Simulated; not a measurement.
Q: All-electron atom: Cf II in [Xe] 4f14 5d10 5f10 6s1 6p6 7s2 (not the ground configuration). Method: Dirac Kohn-Sham, LDA (Slater exchange, Perdew-Wang correlation), spin-unpolarised, spherical densities, point nucleus; open shells fill j = l - 1/2 first; computed with a radial shooting solver on a logarithmic mesh with Libxc functionals.

Spin-orbit splittings of the eigenvalues, e(l+1/2) - e(l-1/2), with zeta = 2 splitting/(2l+1) and mean radii in bohr:

shell  occ.  splitting (eV)  zeta (eV)  <r> j=l-1/2  <r> j=l+1/2
2p        6            5268       3512      0.04100      0.05210
3p        6            1234      822.7       0.1250       0.1448
3d       10           240.5      96.20       0.1244       0.1301
4p        6           332.1      221.4       0.2859       0.3243
4d       10           59.51      23.81       0.3184       0.3295
4f       14           16.31      4.661       0.3133       0.3186
5p        6           84.90      56.60       0.6084       0.6897
5d       10               ?          ?       0.7580       0.7861
5f       10           1.683     0.4810        1.138        1.176
6p        6           13.63      9.085        1.439        1.697

Estimate the 5d splitting.

A: 12.58 eV (zeta = 5.033 eV).

Time and hardware: the calculation behind this took 0.21 s (wall time) on one thread (processor not recorded).
